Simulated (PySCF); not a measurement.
Changes within a family of molecules, several properties at once.

PySCF, CAM-B3LYP/def2-SVPD, density fitting, gas phase; each molecule at its own PBE0-D3(BJ)/def2-SVP geometry, one conformer. Singlet excitations by full TDDFT with frozen cores, triplets by Tamm–Dancoff TDDFT and ionisation energies by ΔSCF, from the lowest of the holes tried. 

Reference: `C#C[C@@H]1C[CH2][AlH2-][N+]1(C)C`, with HOMO energy -8.27 eV, LUMO energy 0.95 eV, lowest singlet excitation 6.32 eV, lowest triplet excitation 5.31 eV, mean polarisability 115.8 au and vertical ionisation energy 8.91 eV.

Changes against it:

```csv
molecule,Δ HOMO energy (eV),Δ LUMO energy (eV),Δ lowest singlet excitation (eV),Δ lowest triplet excitation (eV),Δ mean polarisability (au),Δ vertical ionisation energy (eV)
C[N+]1(C)[AlH2-][CH2]C[C@@H]1B(F)F,-0.07,-0.39,-0.08,+0.72,-9.6,+0.10
C[N+]1(C)[AlH2-][CH2]C[C@H]1C(F)F,-0.10,-0.02,+0.21,+0.85,-8.7,+0.14
CO[C@@H]1C[CH2][AlH2-][N+]1(C)C,+0.19,+0.01,+0.22,+0.87,-3.8,-0.17
C[N+]1(C)[AlH2-][CH2]C[C@@H]1OC=O,-0.16,-0.39,-0.45,+0.01,-3.5,+0.18
```

Rows whose labels were lost:

```csv
row,Δ HOMO energy (eV),Δ LUMO energy (eV),Δ lowest singlet excitation (eV),Δ lowest triplet excitation (eV),Δ mean polarisability (au),Δ vertical ionisation energy (eV)
P,+0.13,-0.65,-0.14,+0.70,-1.1,-0.12
Q,+0.08,-0.12,+0.21,+0.90,+8.3,-0.09
R,+0.11,-0.13,+0.04,-0.96,+3.3,-0.13
```

**Question.** Which row belongs to which of `C[N+]1(C)[AlH2-][CH2]C[C@@H]1O[SiH3]`, `C=C[C@@H]1C[CH2][AlH2-][N+]1(C)C` and `C[N+]1(C)[AlH2-][CH2]C[C@H]1B(O)O`?

**Answer.** P = `C[N+]1(C)[AlH2-][CH2]C[C@H]1B(O)O`, Q = `C[N+]1(C)[AlH2-][CH2]C[C@@H]1O[SiH3]` and R = `C=C[C@@H]1C[CH2][AlH2-][N+]1(C)C`. P and Q are told apart most clearly by the mean polarisability (-1.1 against +8.3 au); P and R are told apart most clearly by the lowest triplet excitation (+0.70 against -0.96 eV); Q and R are told apart most clearly by the lowest triplet excitation (+0.90 against -0.96 eV).

Cost: 8 timed runs behind this (TDDFT CAM-B3LYP/def2-SVPD; inputs of 23 to 25 atoms) took 5.6 to 18 min of wall time each (median 9 min), on one thread of various Arm Neoverse processors. The hosts were shared with other jobs.
